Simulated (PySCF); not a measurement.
Start geometry of BH2(OiPr) (`CC(OB)C`) from GFN2-xTB (Å):
```
atom  x, y, z in Å
B1     0.728    1.596    1.362
H2     1.321    1.809    2.292
H3     0.012    2.564    0.829
O4     0.718    0.452    0.862
C5    -0.141    0.015   -0.287
C6    -1.279   -0.859    0.208
C7     0.829   -0.700   -1.219
H8    -0.512    0.936   -0.769
H9    -0.864   -1.715    0.802
H10   -1.853   -1.230   -0.606
H11   -1.951   -0.340    0.918
H12    1.633   -0.036   -1.497
H13    1.135   -1.541   -0.764
H14    0.205   -0.995   -2.086
```

**Question.** What comes out of this run: PySCF 2.14.0, PBE0-D3(BJ)/def2-SVP geometry optimisation, gas phase?

**Answer.** 
```
atom  x, y, z in Å
B1     0.671    1.674    1.338
H2     1.334    1.887    2.327
H3     0.072    2.552    0.748
O4     0.616    0.410    0.904
C5    -0.136    0.008   -0.237
C6    -1.271   -0.887    0.223
C7     0.802   -0.681   -1.208
H8    -0.555    0.915   -0.711
H9    -0.874   -1.773    0.740
H10   -1.870   -1.223   -0.637
H11   -1.934   -0.351    0.918
H12    1.614   -0.004   -1.512
H13    1.252   -1.569   -0.739
H14    0.259   -1.000   -2.110
```

The energy falls by 18.1 kcal/mol over 9 energy and gradient evaluations, the largest force component goes from 0.1058 to 2.9e-04 Eh/bohr, and the atoms move by 0.073 Å rms after alignment. The bond that changes most is B1–H3 (ends: boron bonded to O and 2 H; hydrogen on boron), which shortens by 0.100 Å. Bonds longer at the end by more than 0.005 Å: 5 of 13; shorter: 6. Among the angles that change most is C5–C7–H14, from 104.2° to 110.5°. Among the dihedrals that turn most is B1–O4–C5–H8, from 16° to 5°. Rotational constants go from 7588, 3927, 2924 to 7649, 3913, 2936 MHz. The orientation of the end geometry is arbitrary; only internal coordinates are fixed.

The run used 115 basis functions and 57 SCF cycles in all. On Arm Neoverse V1, one thread, no GPU, shared host, this took 37 s of wall time and 0.45 GiB of memory at its peak.

Whether it is a minimum is left open (no frequencies). One conformer, not necessarily the lowest.
